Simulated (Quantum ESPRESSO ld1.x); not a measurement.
The numbers below are computed, except where a source is named.
Neutral osmium, 76 electrons, occupied as [Xe] 4f14 5d5 6s2 7s1 (not the ground configuration). Level of theory: scalar-relativistic Kohn-Sham, BLYP, spin-unpolarised, spherical densities, point nucleus (ld1.x of Quantum ESPRESSO 7.5).

Unscreened Slater integrals over Kohn-Sham orbitals (eV).

\begin{tabular}{lr}
integral & value \\ \hline
F0(7s,7s) & 3.0213 \\
F0(7s,6s) & 3.8266 \\
G0(7s,6s) & 0.15750 \\
F0(7s,5d) & 3.9479 \\
G2(7s,5d) & 0.16150 \\
F0(7s,5p) & 4.0063 \\
G1(7s,5p) & 0.070781 \\
F0(6s,6s) & 8.9653 \\
F0(6s,5d) & 10.497 \\
G2(6s,5d) & 2.7572 \\
F0(6s,5p) & 11.159 \\
G1(6s,5p) & 0.84224 \\
F0(5d,5d) & 14.485 \\
F2(5d,5d) & 7.4222 \\
F4(5d,5d) & 4.8735 \\
F0(5d,5p) & 16.854 \\
F2(5d,5p) & 8.1189 \\
G1(5d,5p) & 9.6036 \\
G3(5d,5p) & 5.9176 \\
F0(5p,5p) & 21.054 \\
F2(5p,5p) & 11.345 \\
\end{tabular}

Derived for the open shells (J is the average intra-shell exchange parameter used in DFT+U). 5d: Racah B = F2/49 - 5 F4/441 = 0.09622 eV, C = 35 F4/441 = 0.3868 eV, C/B = 4.02, F4/F2 = 0.657, J = (F2 + F4)/14 = 0.8783 eV.

Run time: the run behind this needed 0.73 s of wall time on one thread (processor not recorded).
